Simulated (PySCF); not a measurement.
**Structure and isotropic susceptibility**

Method used: PySCF, GIAO wB97X-D/pcSseg-1 magnetisability, rotational g tensor and spin-rotation constants, non-relativistic, gas phase. Geometry: GFN2-xTB.

Each molecule in one low-energy conformer.

(1) How does the isotropic susceptibility change along this series?
- C=CB([SiH3])B(O)O (H on B replaced by B(OH)2)
- C=CB([SiH3])Cl (H on B replaced by Cl)
- C=CB([SiH3])O[SiH3] (H on B replaced by OSiH3)
- C=CB([SiH3])C#N (H on B replaced by CN)

Answers

(1) 
```csv
molecule,"χ, cgs (10⁻⁶ cm³/mol)",magnetisability anisotropy (10⁻³⁰ J/T²)
C=CB([SiH3])B(O)O,-62.0,324
C=CB([SiH3])Cl,-59.3,381
C=CB([SiH3])O[SiH3],-61.9,233
C=CB([SiH3])C#N,-52.0,381
```
The isotropic susceptibility is lowest for C=CB([SiH3])B(O)O and highest for C=CB([SiH3])C#N.

Timing: 4 timed runs behind this (inputs of 11 to 15 atoms) took 20 to 37 s of wall time each, on one thread of Arm Neoverse V1. The hosts were shared with other jobs.
